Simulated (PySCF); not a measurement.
# An excited-state table with gaps

C₃H₂Cl₄OSi.
SMILES: `O=C=C(Cl)C(Cl)(Cl)[SiH2]Cl`

Level of theory: TDDFT wB97X-D/def2-SVPD, vertical, gas phase, core orbitals frozen in the response (PySCF). The structure is a single GFN2-xTB conformer in the gas phase; no vibrational or solvent corrections. Torsions of this conformer, `[O:1]=[C:2]=[C:3]([Cl:4])[C:5]([Cl:6])([Cl:7])[SiH2:8][Cl:9]`: C2–C3–C5–Cl6 23°, C3–C5–Si8–Cl9 -51°.

Orbital energies (eV): HOMO-3 -11.37, HOMO-2 -10.97, HOMO-1 -10.65, HOMO -9.21, LUMO -0.84, LUMO+1 0.82, LUMO+2 1.03.

Lowest singlets, with some entries withheld (?).

```
state  E (eV)       f  main configurations (H = HOMO, L = LUMO)
   S1    2.90  0.0002                                 H→L (97%)
   S2    5.74  0.0012                               H-1→L (89%)
   S3       ?       ?                                         ?
   S4    5.96   0.082                  H→L+1 (54%), H→L+2 (15%)
   S5    6.14   0.037     H-2→L (59%), H-4→L (11%), H→L+1 (10%)
   S6       ?       ?                                         ?
   S7    6.54   0.014   H-1→L+1 (28%), H-8→L (11%), H→L+5 (10%)
   S8    6.59   0.010                             H-1→L+1 (50%)
```

(1) Supply the missing values.

(2) What is the mean static polarisability from the same response equations?

(3) Where do the lowest triplets lie (Tamm–Dancoff)?

(4) How far apart are S5 and S8, in eV and cm⁻¹?

Results:

(1) 
- S3: E = 5.80 eV; f = 0.0037; H→L+2 (66%), H→L+1 (22%)
- S6: E = 6.25 eV; f = 0.0047; H-2→L (30%), H-4→L (26%), H-5→L (14%)

(2) 115.2 au (17.07 Å³), with principal values 107.2, 111.7 and 126.7 au.

(3) T1 2.53 eV, H→L (97%); T2 4.67 eV, H→L+1 (64%), H→L+2 (9%); T3 5.56 eV, H→L+2 (58%), H→L+1 (10%). E(S1) − E(T1) = +0.37 eV.

(4) 6.591 − 6.136 = 0.455 eV, or about 3680 cm⁻¹.

Timing: the TDDFT wB97X-D/def2-SVPD run behind this (11 atoms in its input) took 69 s (wall time) on one thread of Arm Neoverse V2, with a peak memory of 1 GiB. The host was shared with other jobs, which can slow a run.
